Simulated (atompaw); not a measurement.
# Rh: PAW (atompaw) pseudisation with PBEsol, scalar-relativistic reference atom.

atompaw 4.2.0.5 was run on this input:

```
Rh 45
GGA-PBESOL scalarrelativistic loggrid 1500 logderivrange -8 5 326
5 5 4 0 0 0
5 0 0
5 1 1
4 2 8
0 0 0
c
c
c
v
v
c
c
v
v
c
v
2
1.90 1.65 1.25 1.00
n
n
y
0.65
n
modrrkj vanderbiltortho gaussian
3 -0.5 troulliermartins
1.30
1.90
1.35
1.90
1.90
1.90
PWSCFOUT
UPFDX 0.0125d0 UPFXMIN -7.d0 UPFZMESH 45.d0
END
```

Command:

```bash
atompaw < Rh.input > Rh.log
```

The program printed (summary file):

```
[... start of the log left out ...]
   Valence                  :     -464.53991537348139

 PAW parameters:
       lmax =            2
         rc =    1.9037822345087529
        irc =         1067
   rc_shape =    1.6581454057156697
    rc_vloc =    1.2578541095006952
    rc_core =    1.0049230768627482
   Vloc: Norm-conserving Troullier-Martins with l= 3;e=  -5.0000E-01
   Projector type: modified RKKJ projectors + Vanderbilt ortho.
   Gaussian compensation charge shape with gausstol =   1.0000E-04

 Number of basis functions     6
 No.   n  nodes  l      Energy         Cp coeff         Occ
  1    4    3    0   -0.6187607E+01 -0.5411753E+00  0.2000000E+01
  2    5    4    0   -0.4042659E+00 -0.1070266E+02  0.0000000E+00
  3    4    2    1   -0.3833088E+01 -0.7238467E+00  0.6000000E+01
  4    5    3    1   -0.1252701E+00 -0.5346882E+02  0.1000000E+01
  5    4    1    2   -0.5630827E+00 -0.6397752E+00  0.8000000E+01
  6  999    2    2    0.6500000E+00  0.3032394E-04  0.0000000E+00

 Eigenvalues of overlap operator (in the basis of projectors):
    1       -1.05380395E+00
    2        4.74535428E-01
    3        5.36864055E-01
    4        8.35959462E-01
    5        6.08002792E+01
    6        2.40440500E+03

The overlap operator has at least one negative eigenvalue!
It might be not positive definite...
Program is stopping.
This probably means that your projectors are too similar
or that your PAW basis is incomplete.
Advice: try to change your input parameters (f.i. : reference energies).
```

The run stopped because the overlap operator built from these waves and projectors is not positive definite.

The run took about 3 s on one core of a shared server CPU.
